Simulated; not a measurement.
The cerium ion Ce6+, 52 electrons, occupied as [Kr] 4d10 5s2 5p3.75 4f0.25 (fractional occupations, a model configuration).

All-electron calculation, Dirac Kohn-Sham, exchange-only B88, spin-unpolarised, spherical densities, finite nucleus; open shells are shared between the two j in proportion to 2j + 1; Fermi nuclear charge, rms radius 4.8771 fm. Program: a radial shooting solver on a logarithmic mesh with Libxc functionals.

Energy parts (eV):
total: -240945.15
kinetic: 258578.35
electron-nucleus: -583125.31
Hartree: 89194.99
exchange: -5593.18

Orbitals (lengths in bohr, moments of r in powers of bohr; <r^-3> diverges for s and p1/2; r(max) is where P^2 peaks):
orbital	occ.	eigenvalue (eV)	<r^4>	<1/r>	<r^-3>	r(max)	small-component weight
1s1/2	2	-40311.35	1.776e-06	63.34	-	0.01574	4.61e-02
2s1/2	2	-6514.700	0.0002922	14.93	-	0.08922	1.00e-02
2p1/2	2	-6155.691	0.0001838	14.92	-	0.06797	1.00e-02
2p3/2	4	-5708.926	0.0002292	13.51	7089	0.07323	9.44e-03
3s1/2	2	-1461.581	0.01191	5.388	-	0.2549	3.06e-03
3p1/2	2	-1309.450	0.01109	5.302	-	0.2416	3.01e-03
3p3/2	4	-1221.662	0.01310	4.951	1430	0.2530	2.84e-03
3d3/2	4	-955.4061	0.01003	4.817	234.5	0.2033	2.72e-03
3d5/2	6	-936.5546	0.01056	4.728	213.3	0.2065	2.67e-03
4s1/2	2	-353.7615	0.3005	2.242	-	0.5924	9.54e-04
4p1/2	2	-297.1047	0.3501	2.141	-	0.6014	8.89e-04
4p3/2	4	-278.0126	0.4101	2.026	312.3	0.6255	8.35e-04
4d3/2	4	-184.7425	0.6100	1.816	42.95	0.6449	6.95e-04
4d5/2	6	-181.3557	0.6405	1.788	38.73	0.6527	6.81e-04
5s1/2	2	-105.0384	7.149	0.9425	-	1.327	2.49e-04
5p1/2	1.25	-87.7254	9.970	0.8635	-	1.422	2.15e-04
5p3/2	2.5	-84.0998	11.43	0.8276	59.66	1.476	2.03e-04
4f5/2	0.107143	-75.4084	2.276	1.347	5.237	0.6803	4.05e-04
4f7/2	0.142857	-74.9978	2.326	1.338	5.119	0.6841	4.01e-04

The highest occupied level is 4f7/2 at -74.998 eV. The electron density at the nucleus is 3.831e+05 e/bohr^3. The density falls to 0.001 e/bohr^3 at r = 3.06 bohr.

Cost: the calculation behind this took 0.14 s of wall time on one thread (processor not recorded).
